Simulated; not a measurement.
Reactions of CH6GeSe, SMILES `C[Se][GeH3]`.

Gas-phase electronic energies from the program, PBE0-D4/def2-TZVP geometries. CBS: MP2 limit from def2 TZ/QZ plus the TZ coupled-cluster correction, frozen cores. This one scheme is used for every species. Functionals use def2-TZVPP. Triplets are unrestricted, without spin–orbit coupling. For Ge, Se outer-core shells are correlated without core-valence functions, which leaves a few kJ/mol of doubt a bond. Scalar relativity is left out up to krypton. Each species was taken in one conformer, which may not be the lowest.

```json
{"reaction": "`C[Se][GeH3]` + `[Cl][AlH][Cl]` → `C[Se][Al]([Cl])[Cl]` + GeH₄", "ωB97M-V (kcal/mol)": "-14.0"}
{"reaction": "`C[Se][GeH3]` → `[CH2]` (triplet) + `[GeH3][SeH]`", "ωB97M-V (kcal/mol)": "102.9"}
{"reaction": "`C[Se][GeH3]` + SiH₄ → `[SiH3][Se][GeH3]` + CH₄", "ωB97M-V (kcal/mol)": "-28.4"}
{"reaction": "`C[Se][GeH3]` + `CC(=O)[SeH]` → `C[Se]C(C)=O` + `[GeH3][SeH]`", "ωB97M-V (kcal/mol)": "-1.2"}
{"reaction": "`C[Se][GeH3]` + `[SH][GeH3]` → `[GeH3][S][GeH3]` + `C[SeH]`", "ωB97M-V (kcal/mol)": "1.4"}
{"reaction": "`C[Se][GeH3]` + `NC=O` → `O=C[NH][GeH3]` + `C[SeH]`", "ωB97M-V (kcal/mol)": "9.9"}
{"reaction": "`C[Se][GeH3]` + `[SiH3][SeH]` → `C[Se][Se][SiH3]` + GeH₄", "ωB97M-V (kcal/mol)": "8.6"}
{"reaction": "`C[Se][GeH3]` + H₂ → `[GeH3][SeH]` + CH₄", "ωB97M-V (kcal/mol)": "-18.3"}
{"reaction": "`C[Se][GeH3]` + `C=C` → `C=C[Se][GeH3]` + CH₄", "ωB97M-V (kcal/mol)": "-3.7"}
{"reaction": "`C[Se][GeH3]` → `[CH3][GeH2][SeH]`", "ωB97M-V (kcal/mol)": "-10.1"}
```

**Question.** Give the CCSD(T)/CBS values in the same order. (Best estimate.)

**Answer.** The program gave: -14.8, 102.9, -28.9, -1.0, 1.3, 9.6, 8.7, -17.4, -3.9, -10.2 kcal/mol.

Largest T1 diagnostic: 0.016, for `NC=O`.

Wall times of runs on species here (2 to 11 atoms): PBE0-D4/def2-TZVPP single point (22 runs), 0.05 to 4.6 s each; wB97M-V/def2-TZVPP single point (22 runs), 0.15 to 15 s each; PBE0-D4/def2-TZVP relaxation (22 runs), 0.15 to 56 s each; PBE0-D4/def2-TZVP vibrational analysis (21 runs), 0.15 s to 3.2 min each. They ran on 2 to 4 threads of various AMD EPYC, Arm Neoverse and Intel Xeon processors (where recorded). Some hosts were shared with other jobs. The program was a development build.
